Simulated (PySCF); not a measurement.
Order these species by their calculated properties.

Each SMILES stands for a single optimised conformer of the isolated species, non-relativistic unless stated. Electronic properties by PySCF.

Dipoles, sizes and rotational constants follow the conformer. The torsions of the flexible species, by atom-mapped SMILES:
- `[CH3:1][CH2:2][P@H:3](=[O:4])[c:5]1[cH:6][cH:7][cH:8][o:9]1`: C1–C2–P3–O4 55°, C2–P3–C5–C6 125°
- `[CH3:1][N:2]([CH3:3])[C:4]1=[CH:5][SiH2:6][CH:7]=[CH:8]1`: C1–N2–C4–C5 142°
- `[CH3:1][CH2:2][CH2:3][N:4]([SiH3:5])[SiH3:6]`: C1–C2–C3–N4 180°, C2–C3–N4–Si5 82°
- `[CH3:1][C:2](=[O:3])[c:4]1[cH:5][n:6]([CH3:7])[cH:8][p:9]1`: C1–C2–C4–C5 180°
- `[CH2:1]=[C:2]([CH3:3])[P@@:4](=[O:5])([OH:6])[C:7]#[C:8][CH3:9]`: C1–C2–P4–O5 -124°, H–O6–P4–C2 -132°
- `[CH:1]#[C:2][CH2:3][P@:4](=[O:5])([OH:6])[CH2:7][CH:8]=[CH2:9]`: C2–C3–P4–O5 -73°, C3–P4–C7–C8 178°, P4–C7–C8–C9 -110°, H–O6–P4–C3 137°
- `[CH3:1][CH2:2][O:3][C@H:4]([F:5])[O:6][CH:7]([CH3:8])[CH3:9]`: C1–C2–O3–C4 71°, C2–O3–C4–F5 -83°, O3–C4–O6–C7 -175°, C4–O6–C7–C8 139°
- `[CH2:1][C@H:2]([CH3:3])[S:4](=[O:5])(=[O:6])[OH:7]`: C1–C2–S4–O5 -52°, H–O7–S4–C2 -105°
- `[CH3:1][CH:2][O:3][SiH2:4][CH:5]([F:6])[F:7]`: C1–C2–O3–Si4 -9°, C2–O3–Si4–C5 -178°, O3–Si4–C5–F6 91°

The conformers of `C=C1[SiH2]O[SiH2][Si@]1(C)Cl` and `Fc1cccc2c1[C@@H]1C=C[C@H]2C1` aren't listed.

Question: Rank by dipole moment, lowest first (PBE0/pcSseg-1 at GFN2-xTB geometries).
A. `O=[P@](CC=C)(O)CC#C`
B. `CC(=O)c1cn(C)cp1`
C. `CN(C)C1=C[SiH2]C=C1`
D. `c1oc(cc1)[P@H](CC)=O`
E. `C=C(C)[P@@](=O)(O)C#CC`
F. `Fc1cc2ccccc2cc1Cl`
G. `CCCN([SiH3])[SiH3]`

Answer: G (0.81 D), C (2.12 D), A (2.43 D), F (2.85 D), E (3.45 D), D (3.78 D), B (4.60 D).

Question: Rank by HOMO–LUMO gap, highest first (PBE0/pcSseg-1 at GFN2-xTB geometries).
A. `Fc1cccc2c1[C@@H]1C=C[C@H]2C1`
B. `C=C(C)[P@@](=O)(O)C#CC`
C. `CC[P@H](=O)c1ccco1`
D. `C=C1[SiH2]O[SiH2][Si@]1(C)Cl`
E. `CCO[C@H](F)OC(C)C`

Answer: E (9.53 eV), B (7.01 eV), C (6.54 eV), D (6.17 eV), A (6.03 eV).

Question: Rank by smallest rotational constant, highest first (GFN2-xTB).
A. `CCCN([SiH3])[SiH3]`
B. `C=C(C)[P@@](=O)(O)C#CC`
C. `Fc1cc2ccccc2cc1Cl`
D. `CCO[C@H](F)OC(C)C`
E. `C[CH]O[SiH2]C(F)F` [radical]
F. `[CH2][C@H](C)S(=O)(=O)O` [radical]

Answer: F (1.790 GHz), A (1.029 GHz), E (0.878 GHz), B (0.807 GHz), D (0.701 GHz), C (0.416 GHz).

By how much do the two ends of that ranking differ?

By 1.374 GHz, between `[CH2][C@H](C)S(=O)(=O)O` [doublet state] and `Fc1cc2ccccc2cc1Cl`.

Question: Rank by HOMO energy, highest first (PBE0/pcSseg-1 at GFN2-xTB geometries).
A. `c1c2c(cc(c(F)c2)Cl)ccc1`
B. `C#CC[P@](=O)(O)CC=C`
C. `CN(C)C1=C[SiH2]C=C1`
D. `C=C(C)[P@@](=O)(O)C#CC`

Answer: C (-5.66 eV), A (-6.73 eV), B (-7.41 eV), D (-7.70 eV).

Cost: 12 timed runs behind this (inputs of 14 to 22 atoms) took 35 s to 2.2 min of wall time each (median 59 s), on one thread of various AMD EPYC, Arm Neoverse and Intel Xeon processors (where recorded). Some hosts were shared with other jobs, which can slow a run.
